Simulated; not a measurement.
Values are calculated unless marked as measured or tabulated.
Neutral lutetium, 71 electrons, occupied as [Xe] 4f14 5d1 6s2. Level of theory: Dirac Kohn-Sham, LB94 model potential, spin-unpolarised, spherical densities, finite nucleus; open shells fill j = l - 1/2 first; Fermi nuclear charge, rms radius 5.37 fm (a radial shooting solver on a logarithmic mesh with Libxc functionals).

Radial electron density D(r) = 4 pi r^2 rho(r):

| r (bohr) | D(r) (e/bohr) |
|---|---|
| 0.003279 | 36.09 |
| 0.00448 | 51.90 |
| 0.006071 | 69.72 |
| 0.008294 | 87.13 |
| 0.01124 | 98.05 |
| 0.01523 | 98.73 |
| 0.02081 | 91.33 |
| 0.02821 | 88.99 |
| 0.03853 | 104.4 |
| 0.05222 | 125.7 |
| 0.07135 | 122.6 |
| 0.09669 | 101.3 |
| 0.1321 | 106.5 |
| 0.179 | 114.7 |
| 0.2426 | 77.81 |
| 0.3315 | 57.55 |
| 0.4492 | 67.80 |
| 0.6137 | 48.28 |
| 0.8318 | 24.22 |
| 1.136 | 14.07 |
| 1.54 | 7.307 |
| 2.104 | 2.720 |
| 2.851 | 1.236 |
| 3.864 | 0.6479 |
| 5.279 | 0.2082 |
| 7.155 | 0.03077 |
| 9.775 | 0.001414 |

D(r) has 4 maxima, at r = 0.0133, 0.0594, 0.165, 0.446 bohr, and minima at 0.0258, 0.108, 0.316 bohr, inside which lie 2.03, 11.20, 29.86 electrons.

Cost: the run behind this took 4.2 s of wall time on one thread (processor not recorded).
